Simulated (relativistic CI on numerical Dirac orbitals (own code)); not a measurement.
# Calculated levels, Db¹³⁺

Method of calculation: Dirac-Coulomb-Breit CI, KLI orbitals optimised for each configuration, model QED (radiative potential, 1s self-energy scaled to tabulated hydrogen-like ionisation energies), unscaled Slater integrals (own radial code, finite nucleus).

CI space (outside the closed core [Xe] 4f14 5d10): 5f⁶6s²6p⁶, 5f⁸6s²6p⁴, 5f⁸6p⁶, 5f⁷6s6p⁶, 5f⁸6s6p⁵, 5f⁵6s²6p⁶7s, 5f⁴6s²6p⁶7s², 5f⁵6s²6p⁶8s. Levels of other configurations are missing.

```
No.   Configuration  Term   J  E (cm⁻¹)   %  Landé g  Lifetime (s)
  1  5f⁸(7F)6p⁴(3P)    ⁹G   8       0.0  42    1.395              
  2  5f⁸(5D)6p⁴(3P)    ⁷F   6    8110.0  35    1.378      1.39e+04
  3  5f⁸(5G)6p⁴(3P)    ⁷G   7   10022.5  35    1.416      1.87e-01
  4  5f⁸(7F)6p⁴(1D)    ⁷F   6   13780.2  30    1.444      1.17e+00
  5  5f⁸(5D)6p⁴(3P)    ⁵D   4   17334.0  25    1.423              
  6  5f⁸(5D)6p⁴(3P)    ⁷D   5   18716.6  20    1.478      2.85e-01
  7  5f⁸(7F)6p⁴(3P)    ⁹G   7   20130.2  31    1.367      3.79e-03
  8  5f⁸(5D)6p⁴(1D)    ⁵P   3   23117.2  16    1.583      3.96e-01
  9  5f⁸(7F)6p⁴(3P)    ⁵F   5   23534.0  23    1.404      2.67e-02
 10  5f⁸(7F)6p⁴(3P)    ⁹F   4   24275.5  17    1.500      1.70e-01
 11  5f⁸(5D)6p⁴(3P)    ⁷P   2   27213.8  23    1.968      5.82e-01
 12  5f⁸(7F)6p⁴(3P)    ⁷F   5   29965.5  22    1.352      2.46e-03
 13  5f⁸(7F)6p⁴(3P)    ⁹F   3   30296.6  17    1.598      5.88e-02
 14       5f⁸6s²6p⁴    ⁵F   4   34178.2  14    1.253      1.46e-02
 15       5f⁸6s²6p⁴    ⁵G   6   34426.7  19    1.323      3.44e-03
 16  5f⁸(5D)6p⁴(3P)    ⁷D   2   35355.1  18    1.769      5.16e-02
 17  5f⁸(3H)6p⁴(3P)    ⁵I   8   36799.0  18    1.205      1.34e-03
 18  5f⁸(7F)6p⁴(3P)    ⁷D   1   36945.6  30    2.292      2.07e-01
 19       5f⁸6s²6p⁴    ⁵D   4   38223.5  19    1.443      1.38e-02
 20  5f⁸(5D)6p⁴(1D)    ⁵F   3   38607.3  17    1.284      2.55e-03
 21       5f⁸6s²6p⁴    ³F   2   39495.3  13    1.155      3.39e-02
 22  5f⁸(7F)6p⁴(3P)    ⁷F   5   39595.2  15    1.368      2.66e-03
 23  5f⁸(5G)6p⁴(1S)    ⁵G   6   41857.6  18    1.291      2.87e-03
 24  5f⁸(7F)6p⁴(3P)    ⁷G   7   42624.9  14    1.186      1.07e-03
 25  5f⁸(7F)6p⁴(3P)    ⁷F   6   43540.3  22    1.214      1.17e-03
 26       5f⁸6s²6p⁴    ³F   4   44428.7  14    1.280      3.40e-03
 27  5f⁸(7F)6p⁴(3P)    ⁵F   2   44742.8  13    1.243      5.11e-03
 28  5f⁸(5L)6p⁴(3P)    ⁷M  12   45286.4  43    1.182              
 29  5f⁸(7F)6p⁴(3P)    ⁷G   6   46490.8  14    1.280      1.90e-03
 30  5f⁸(5D)6p⁴(3P)    ⁵D   0   46618.5  36               1.18e-01
 31  5f⁸(5D)6p⁴(1D)    ⁵G   3   47594.4  13    1.234      3.44e-03
 32  5f⁸(3K)6p⁴(3P)    ⁵I   5   47631.7  12    1.082      1.95e-03
 33  5f⁸(3I)6p⁴(3P)    ⁵K   9   48799.2  27    1.184      8.15e-03
 34  5f⁸(7F)6p⁴(3P)    ⁵D   4   49311.1  12    1.179      2.17e-03
 35  5f⁸(7F)6p⁴(3P)    ⁵F   1   51135.0  26    0.609      4.40e-03
 36  5f⁸(7F)6p⁴(3P)    ⁵G   2   51534.7  14    1.017      5.81e-03
 37  5f⁸(7F)6p⁴(3P)    ⁵G   5   51875.7  19    1.237      1.29e-03
 38  5f⁸(5D)6p⁴(1S)    ⁵D   4   52067.2  16    1.214      1.35e-03
 39       5f⁸6s²6p⁴    ⁵F   3   52578.1  21    1.203      2.42e-03
 40  5f⁸(5D)6p⁴(3P)    ⁷F   6   52650.7  28    1.304      7.91e-04
 41  5f⁸(3K)6p⁴(3P)    ⁵L  10   52876.6  26    1.175      8.30e-01
 42  5f⁸(5L)6p⁴(3P)    ⁷M  11   53321.2  26    1.176      8.26e-02
 43       5f⁸6s²6p⁴    ⁵I   7   53565.1  17    1.186      1.52e-03
 44  5f⁸(5H)6p⁴(3P)    ⁵H   7   54000.7  17    1.177      3.39e-03
 45  5f⁸(7F)6p⁴(3P)    ⁷F   1   54107.2  28    1.227      4.65e-03
 46  5f⁸(3I)6p⁴(3P)    ⁵I   8   54710.6  23    1.163      2.02e-03
 47  5f⁸(3K)6p⁴(3P)    ⁵I   4   55504.8  13    1.082      2.33e-03
 48  5f⁸(7F)6p⁴(1D)    ⁷D   3   55643.9  14    1.299      1.88e-03
 49  5f⁸(5L)6p⁴(1D)    ⁵K   9   55747.7  29    1.150      7.72e-02
 50  5f⁸(7F)6p⁴(3P)    ⁵F   2   57011.0  17    1.033      2.93e-03
 51  5f⁸(3K)6p⁴(3P)    ⁵L  10   57701.3  33    1.144      4.73e-01
 52  5f⁸(5L)6p⁴(1D)    ⁵K   8   57975.7  21    1.147      4.10e-02
 53       5f⁸6s²6p⁴    ⁵G   5   58736.5  14    1.197      1.57e-03
 54  5f⁸(7F)6p⁴(1D)    ⁷G   4   58762.5  12    1.172      1.90e-03
 55  5f⁸(3F)6p⁴(3P)    ⁵D   0   59717.0  40               8.58e-03
 56       5f⁸6s²6p⁴    ⁵G   6   59861.8  14    1.197      4.52e-03
 57  5f⁸(3G)6p⁴(3P)    ⁵H   7   60108.6  20    1.220      1.18e-03
 58       5f⁸6s²6p⁴    ⁵G   5   60239.3  12    1.170      2.17e-03
 59  5f⁸(5L)6p⁴(3P)    ⁵M  11   60737.0  39    1.158      2.42e+00
 60  5f⁸(3H)6p⁴(3P)    ⁵I   8   60864.5  26    1.178      4.75e-03
 61  5f⁸(5I)6p⁴(3P)    ⁵K   9   61412.9  26    1.185      1.64e-02
 62  5f⁸(5G)6p⁴(3P)    ⁷F   1   61611.6  27    1.140      3.80e-03
 63  5f⁸(7F)6p⁴(1S)    ⁷F   3   62020.1  18    1.263      1.93e-03
 64  5f⁸(5L)6p⁴(3P)    ⁷K   6   62139.2  12    1.133      1.85e-03
 65  5f⁸(5D)6p⁴(3P)    ⁷F   5   62909.5  19    1.311      1.85e-03
 66  5f⁸(3P)6p⁴(3P)    ⁵D   4   63255.6  16    1.271      7.64e-04
 67  5f⁸(5D)6p⁴(1S)    ⁵D   2   63574.8  18    1.328      4.57e-03
 68       5f⁸6s²6p⁴    ⁵D   4   63920.7  15    1.330      1.83e-03
 69  5f⁸(5D)6p⁴(3P)    ⁵F   5   63973.0  14    1.225      2.28e-03
 70  5f⁸(5L)6p⁴(3P)    ⁵L  10   64543.9  40    1.167      9.50e-02
```

Energies count from the lowest computed level; lifetimes are radiative, by E1, M1, E2, M2 decay to levels of this space only; some are left blank where a channel outside the calculation adds to the decay or the decay crosses a small, uncertain gap. Percentages are summed over parent terms; the parents shown are those of the largest component, closed shells are left out there.

The mean weight of the leading LS term, summed over parents, in these 70 levels is 21 %, and that of the leading jj configuration (from the same eigenvectors) 58 %, so jj coupling describes them better and the LS labels are nominal.

At this charge energies of transitions that change n are usually good to better than 1 %, and those within a shell (Δn = 0) to a few per cent. Terms inside the open d or f shell come out 10 to 20 % too wide with unscaled integrals. Levels and lines within the n = 5 or 6 shells can be off by up to 10 % or somewhat more, and those that change n by about 2 %, since core polarisation is missing. The computed lowest level isn't the tabulated ground level, which NIST ASD gives as 5f6 7F0.

LS names give the leading component of a level, which can be under half, so a name can repeat, a term be missing and a line seem to break the LS rules.

Timing: the calculation behind this took 28 s of wall time on one thread (processor not recorded).
